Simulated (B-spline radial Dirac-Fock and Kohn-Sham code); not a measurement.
**Auger decay of the 3p3/2 hole in Lr⁷⁺**

System: lawrencium as Lr⁷⁺ in the configuration [Rn] 5f10.

These are calculated numbers from a radial atomic solver; the model is one-electron (LDA, Dirac) transition rates at Dirac-Fock energies. Kinetic energies are configuration averages from the vacuum level; the two-hole energies are estimated from single-hole states.

| transition | kinetic energy (eV) | width (meV) | share (%) |
| --- | --- | --- | --- |
| M3-M5N6 | 127.3 | 3110 | 24.8 |
| M3-M5N7 | 151.8 | 3740 | 29.8 |
| M3-M4O3 | 228.7 | 157 | 1.3 |
| M3-M5O1 | 314.7 | 370 | 2.9 |
| M3-M5O2 | 406.3 | 415 | 3.3 |
| M3-M5O3 | 527.7 | 357 | 2.8 |
| M3-M5O5 | 683.7 | 193 | 1.5 |
| M3-M5O6 | 840.3 | 193 | 1.5 |
| M3-M5O7 | 843.8 | 220 | 1.8 |
| M3-N2N3 | 2200.9 | 126 | 1.0 |
| M3-N3N3 | 2649.5 | 148 | 1.2 |
| M3-N3N4 | 2980.2 | 228 | 1.8 |
| M3-N3N5 | 3062.1 | 289 | 2.3 |
| M3-N3N6 | 3493.9 | 230 | 1.8 |
| M3-N3N7 | 3516.6 | 260 | 2.1 |
| M3-N6N7 | 4359.3 | 280 | 2.2 |

Coster-Kronig rates are the weakest part of this model and often come out 1.5 to 2.5 times too large. The listed channels hold 82 % of the non-radiative rate. Summed by principal shells, of 12.5 eV in all: MMN 54.6 %, MNN 18.4 %, MMO 18.0 %, MNO 5.5 %, MMP 2.3 %, MNP 0.6 %.
